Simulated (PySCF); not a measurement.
# Astatine: a sound run and one with changed settings

Sound run: At [Xe] 4f14 5d10 6s2 6p5, At+ [Xe] 4f14 5d10 6s2 6p4. Computed with PySCF 2.14 in cc-pVTZ-PP with ECP60MDF, with scalar relativity through the core potential. In the sound run the correlated levels freeze 5s2 5p6 5d10 outside the core potential. The sound run starts from symmetry-adapted Hartree-Fock orbitals and uses a fine grid where one is needed.

Changed run: initial guess atom, at most 8 SCF cycles. This setting is unsound on purpose.

```json
{"species": "At", "method": "UHF", "sound run (hartree)": "-261.36006", "changed run (hartree)": "-261.36006", "converged": "yes"}
{"species": "At", "method": "MN15", "sound run (hartree)": "-261.93158", "changed run (hartree)": "-261.93158", "converged": "yes"}
{"species": "At", "method": "TPSS", "sound run (hartree)": "-262.38733", "changed run (hartree)": "-262.38733", "converged": "yes"}
{"species": "At", "method": "MP2", "sound run (hartree)": "-261.45870", "changed run (hartree)": "-261.45870", "converged": "yes"}
{"species": "At", "method": "CCSD(T)", "sound run (hartree)": "-261.47746", "changed run (hartree)": "-261.47746", "converged": "yes"}
{"species": "At+", "method": "UHF", "sound run (hartree)": "-261.02801", "changed run (hartree)": "-261.02801", "converged": "yes"}
{"species": "At+", "method": "MN15", "sound run (hartree)": "-261.56609", "changed run (hartree)": "-261.56609", "converged": "yes"}
{"species": "At+", "method": "TPSS", "sound run (hartree)": "-262.02007", "changed run (hartree)": "-262.02007", "converged": "yes"}
{"species": "At+", "method": "MP2", "sound run (hartree)": "-261.10179", "changed run (hartree)": "-261.10179", "converged": "yes"}
{"species": "At+", "method": "CCSD(T)", "sound run (hartree)": "-261.11820", "changed run (hartree)": "-261.11820", "converged": "yes"}
```

Ionisation energy of At:

```csv
method,sound run (eV),changed run (eV)
UHF,9.036,9.036
MN15,9.946,9.946
TPSS,9.993,9.993
MP2,9.712,9.712
SCS-MP2,9.714,9.714
CCSD,9.747,9.747
CCSD(T),9.776,9.776
```

Here the setting changes nothing at the digits shown.

For comparison, NIST gives 9.318 eV between the lowest levels.

Cost: 20 of the runs behind this (PySCF) took 0.01 to 1.4 s of wall time each (median 0.34 s), on one thread of AMD EPYC 9R14. The hosts were shared, so the times are rough. Work shared with other runs, such as the integrals, isn't counted.
